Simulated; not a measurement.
Bk87+, 10 electrons, occupied as [Ne]. Calculated with a radial shooting solver on a logarithmic mesh with Libxc functionals: scalar-relativistic Kohn-Sham, LDA (Slater exchange, Perdew-Wang correlation), spin-unpolarised, spherical densities, finite nucleus; Fermi nuclear charge, rms radius 5.82 fm (estimated from 0.836 A^(1/3) + 0.57 fm).

Unscreened Slater integrals over Kohn-Sham orbitals (eV). Empty in this configuration: 3s.

integral,value
"F0(2p,2p)",504.99
"F2(2p,2p)",236.96
"F0(2p,2s)",484.24
"G1(2p,2s)",283.17
"F0(2p,1s)",693.41
"G1(2p,1s)",129.61
"F0(2p,3s)",251.54
"G1(2p,3s)",27.606
"F0(2s,2s)",472.93
"F0(2s,1s)",679.96
"G0(2s,1s)",75.243
"F0(2s,3s)",249.26
"G0(2s,3s)",22.560
"F0(1s,1s)",2084.3
"F0(1s,3s)",298.15
"G0(1s,3s)",17.700
"F0(3s,3s)",193.34

The calculation behind this took 0.05 s of wall time on one thread (processor not recorded).
